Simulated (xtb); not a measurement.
Input for xtb:
```
$ xtb mol.xyz --gfn 2 --uhf 1 --json

# file mol.xyz
9

O      1.45927738     0.02778941    -0.23541557
C      0.46019833    -0.76855530     0.28492176
C     -0.92705042    -0.32816036    -0.01705619
O     -1.09126029     1.06468619     0.06151465
H      2.31800873    -0.36208939    -0.05234673
H      0.67141655    -1.81197916     0.45025745
H     -1.22840847    -0.67006263    -1.03296522
H     -1.62308817    -0.78008687     0.69653920
H     -0.28095298     1.46470716    -0.27747091
```

What does this run give for the dipole moment, partial charges in atom order, total energy?


| Quantity | Value |
|---|---|
| dipole moment | 3.23 D |
| partial charges in atom order | O1 -0.38, C2 0.01, C3 0.08, O4 -0.44, H5 0.30, H6 0.01, H7 0.04, H8 0.05, H9 0.31 |
| total energy | -14.8658 Eh |
